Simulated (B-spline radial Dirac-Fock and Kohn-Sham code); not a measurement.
## How the binding energies of Np¹⁶⁺ add up

System: Np¹⁶⁺ in the configuration [Xe] 4f14 5d9; nuclear rms radius 5.7436 fm (A = 237).

Model: Dirac-Fock (average of configuration) total-energy differences with a finite nucleus, the Breit interaction including its frequency dependence, and self-energy and vacuum-polarisation corrections. Program: a radial B-spline solver. Correlation and solid-state effects are left out. Energies are counted from the vacuum level. Not every subshell is listed.

All terms are in eV, carry their sign (relaxation lowers the binding energy) and add up to the binding energy; ⟨r⟩ is the mean radius of the orbital in the initial state.

```
subshell  −ε (Koopmans)  relaxation    Breit      QED  binding energy  ⟨r⟩ (bohr)
       K       119836.9      -97.60  -498.29  -266.13        118974.9       0.013
      L1        22903.8      -55.41   -62.20   -44.33         22741.9       0.056
      L2        22077.8      -61.29  -102.93    -3.69         21909.9       0.045
      L3        18034.1      -55.03   -54.57    -5.83         17918.7       0.055
      M1         6106.7      -28.29   -12.40   -10.45          6055.5       0.145
      M2         5731.7      -29.90   -20.89    -1.19          5679.8       0.136
      M3         4787.7      -26.50   -10.33    -1.58          4749.3       0.154
      M4         4198.4      -30.18    -9.15     0.71          4159.8       0.133
      N1         1826.5       -9.90    -2.91    -2.79          1810.9       0.314
      N2         1655.8      -10.06    -4.98    -0.26          1640.5       0.312
      N3         1404.6       -8.41    -2.14    -0.37          1393.7       0.347
      N4         1132.2       -8.66    -1.60     0.20          1122.1       0.344
      N6          726.5       -9.05    -0.09     0.19           717.6       0.342
      N7          714.4       -8.79     0.24     0.14           706.0       0.348
      O1          635.8       -1.78    -0.72    -0.72           632.6       0.649
      O2          565.4       -1.69    -1.18    -0.06           562.4       0.671
      O3          502.3       -1.29    -0.47    -0.08           500.5       0.736
    O4,5          387.8       -1.03    -0.18     0.04           386.6       0.818
```

For the deepest level, K (1s), the Breit terms make up -0.419 % of the binding energy, QED -0.224 % and orbital relaxation -0.082 %.

Spin-orbit splittings: 2p 3991.2 eV, 3p 930.5 eV, 4p 246.9 eV, 4f 11.53 eV, 5p 61.94 eV.

Going to the tabulated ground configuration of the next ion removes an electron from O4,5 (5d), computed at 386.6 eV. NIST lists 382 ± 3 eV as the ionisation energy of this species (theoretical), -4.64 eV from the computed value. Where a p, d or f shell is open in either ion the computed value averages over both j values and all terms, while the table refers to the lowest levels; that difference holds spin-orbit splitting (largest in heavy or highly charged ions), term energies where several electrons share open shells, and correlation, and it can reach 10 % or more.
